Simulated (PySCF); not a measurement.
Compound: C₆H₈N (doublet state).
Numbering: `[H]/[N:7]=[C:5](/[CH2:4][C:3]#[C:2][CH2:1])[CH3:6]` (hydrogens: H8, H9 on C1; H10, H11 on C4; H12, H13, H14 on C6; H15 on N7)

Structure used (GFN2-xTB), in Å, numbered top down from 1:
```xyz
15
C6H8N angstrom
C      3.0805   -0.9465    0.5639
C      1.9386   -0.6177   -0.0774
C      0.9197   -0.3379   -0.6934
C     -0.3255    0.0518   -1.3113
C     -1.1805    0.7643   -0.2813
C     -1.7162   -0.1065    0.8187
N     -1.3534    1.9987   -0.4278
H      3.1595   -1.8683    1.1120
H      3.9292   -0.2869    0.5431
H     -0.8540   -0.8339   -1.6783
H     -0.1355    0.7377   -2.1398
H     -2.4685   -0.7835    0.4131
H     -0.9126   -0.7081    1.2401
H     -2.1729    0.4901    1.6068
H     -1.9130    2.4548    0.2898
```

The hyperfine couplings belong to this conformer and change with its torsions.

Method used: UKS B3LYP, pcH-1 on C H N, non-relativistic, mean-field spin-orbit, GIAO (PySCF). Geometry: GFN2-xTB, one conformer, isolated molecule. A GFN2-xTB geometry isn't a minimum of the functional, and hyperfine couplings can be far from their values at a DFT geometry. No stability test was run, so a lower SCF solution isn't excluded.

(1) Give the principal g shifts and their parts.

(2) What effective moment and Curie constant follow for a powder?

(3) What are the electron Larmor frequencies g μB B/h along the three axes at 330 mT?

(4) Average each term over the three axes. Which is largest in size?

(5) In a frozen sample, at which fields do the three g values resonate at 9.5, 34, 94 and 263 GHz (hyperfine left aside), and which band first spreads them over more than twice a line width of 0.3 mT?

Answers

(1) 
```json
{"Δg (ppm)": "relativistic mass correction", "1": "-145", "2": "-145", "3": "-145"}
{"Δg (ppm)": "gauge correction", "1": "-1", "2": "21", "3": "38"}
{"Δg (ppm)": "orbital Zeeman/spin–orbit", "1": "19", "2": "677", "3": "1022"}
{"Δg (ppm)": "total", "1": "-126", "2": "553", "3": "914"}
```

So g = 2.00219, 2.00287, 2.00323 and g_iso = 2.00277; the tensor is rhombic: the two nearest values differ by 35 % of g3 − g1. Axes: g3 points within 2° of the C3–C4 bond.

(2) With the mean of g² = 4.0111 and S(S+1) = 0.75: μ_eff = √(⟨g²⟩S(S+1)) = 1.734 μB and χT = 0.12505·⟨g²⟩·S(S+1) = 0.376 cm³ K/mol (cgs; spin-Hamiltonian part alone).

(3) 9.2476, 9.2508, 9.2525 GHz for g1, g2 and g3, a range of 4.8 MHz.

(4) The orbital-Zeeman/spin–orbit term 573, the mass correction -145 and the gauge correction 19 ppm, for a total of 447 ppm. The orbital-Zeeman/spin–orbit term is the largest in size. The mass correction is the same along every axis, so the anisotropy comes from the other two: their spans along these axes are 38 (gauge) and 1002 ppm (orbital Zeeman/spin–orbit).

(5) 
| band | GHz | B(g3) mT | B(g2) mT | B(g1) mT | spread mT |
| --- | --- | --- | --- | --- | --- |
| X | 9.5 | 338.83 | 338.89 | 339.01 | 0.18 |
| Q | 34.0 | 1212.65 | 1212.87 | 1213.28 | 0.63 |
| W | 94.0 | 3352.62 | 3353.23 | 3354.37 | 1.74 |
| J | 263.0 | 9380.21 | 9381.90 | 9385.09 | 4.88 |

The spread grows in proportion to the frequency. Q band is the first where it exceeds 0.6 mT.

The Mulliken spin populations are largest on C1 (+0.78), C3 (+0.54) and C2 (-0.26). The positive populations add up to 1.38 and the negative ones to -0.38, together 2S = 1. The angles at C1 add up to 360.0°, so it is planar; its axial dipolar tensor and the negative couplings of its protons fit spin in a p orbital normal to that plane.

The HOMO–LUMO gaps are 5.46 eV among the α and 4.61 eV among the β orbitals.

The PySCF run behind this (15 atoms in its input) took 52 s (wall time) on one thread of Arm Neoverse V1, with a peak memory of 1 GiB. The host was shared with other jobs, which can slow a run.
